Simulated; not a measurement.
Computed with an electronic-structure code on PBE0-D4/def2-TZVP structures; ΔE is electronic, products minus reactants. CCSD(T)/CBS is the MP2 limit (def2-TZVPP, def2-QZVPP) plus CCSD(T) − MP2 in def2-TZVPP, frozen cores. DFT in def2-TZVPP. For Ge outer-core shells are correlated without core-valence functions, which leaves a few kJ/mol of doubt a bond. Scalar relativity is left out up to krypton. One conformer a species, not always the lowest.

Reaction (ligand exchange at the Si–O bond): `N=C([SiH3])O[SiH3]` + `[CH3][Ge][OH]` → `[CH3][Ge][O][SiH3]` + `N=C(O)[SiH3]`

```json
{"level": "PBE-D4", "ΔE (kJ/mol)": "-12.9"}
{"level": "HF/CBS(def2)", "ΔE (kJ/mol)": "-26.6"}
```

Problem. What does CCSD(T)/CBS give? (Estimate.)

Solution. The program gave: -15.7 kJ/mol. The listed levels differ from it by 2.8, -10.9 kJ/mol.

Largest T1 diagnostic among the species: 0.014.

In def2-TZVPP, CCSD(T) changes the Hartree–Fock value by +10.5 kJ/mol (the triples alone add +1.8 kJ/mol) and MP2 changes it by +10.5 kJ/mol.

CCSD(T)/CBS has its own doubt, a few kJ/mol and more with outer-core shells, so smaller differences from it don't rank the levels.

Wall times of runs on species here (7 to 12 atoms): PBE-D4/def2-TZVPP single point (4 runs), 1.6 to 4.9 s each on 2 to 4 threads; PBE0-D4/def2-TZVP vibrational analysis (3 runs), 68 s to 7.9 min each on 2 threads. They ran on Arm Neoverse V1 or Intel Xeon 6975P-C (where recorded). Some hosts were shared with other jobs. The program was a development build.
